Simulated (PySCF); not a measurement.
**A survey of ²⁹Si NMR shifts**

Non-relativistic Hamiltonian, averaged over atoms made equivalent by symmetry, fast rotation or ring inversion, no solvent model, one computed conformer. Shieldings: GIAO PBE0/pcSseg-1; geometry from GFN2-xTB; PySCF 2.14.0 with density-fitted response routines.

Shieldings were converted by a linear fit to measured shifts: ²⁹Si: δ = 279.94 − 0.822σ (rms 8.9 ppm, 72 shifts, 25.8 ppm with the 6 outliers that the fit left out vs TMS, solution or neat liquid). Occasional misses reach two or three times the rms, and more in compound classes unlike the fitted ones.

**Question.** Give the ²⁹Si shifts of `C[SiH2][C@@H]1C(Cl)=C[C@@H]1Cl`.

**Answer.** 
```tsv
compound	environment	δ (ppm)
C[SiH2][C@@H]1C(Cl)=C[C@@H]1Cl	silicon bonded to 2 C, 2 H	-46.1
```

**Question.** Match the shifts 10.1, -10.3, -18.6, -28.8, -50.7, -62.5 ppm to `CC(C)[Si@H](F)C/C=C/F`, `ClC(Cl)[SiH2]C1=CCC1`, `FC[Si@H](Cl)C1=C(Cl)CC1`, `[SiH3][C@H]1[C@H](Cl)C=C[C@@H]1Cl`, `C[C@@]1(Cl)C=C(Cl)C[SiH2]1`, `C=C(C)[C@@H](C)C[SiH](F)F`.

**Answer.** 10.1: CC(C)[Si@H](F)C/C=C/F (silicon bonded to 2 C, F, H); -10.3: C=C(C)[C@@H](C)C[SiH](F)F (silicon bonded to C, 2 F, H); -18.6: C[C@@]1(Cl)C=C(Cl)C[SiH2]1 (silicon bonded to 2 C, 2 H, in a 5-membered ring); -28.8: FC[Si@H](Cl)C1=C(Cl)CC1 (silicon bonded to 2 C, Cl, H); -50.7: ClC(Cl)[SiH2]C1=CCC1 (silicon bonded to 2 C, 2 H); -62.5: [SiH3][C@H]1[C@H](Cl)C=C[C@@H]1Cl (silicon bonded to C, 3 H).

Cost: 7 timed runs behind this (PBE0/pcSseg-1 NMR shielding; inputs of 16 to 21 atoms) needed 24 s to 2.1 min of wall time each (median 59 s), on one thread of various AMD EPYC, Arm Neoverse and Intel Xeon processors. The hosts were shared, so the times are rough.
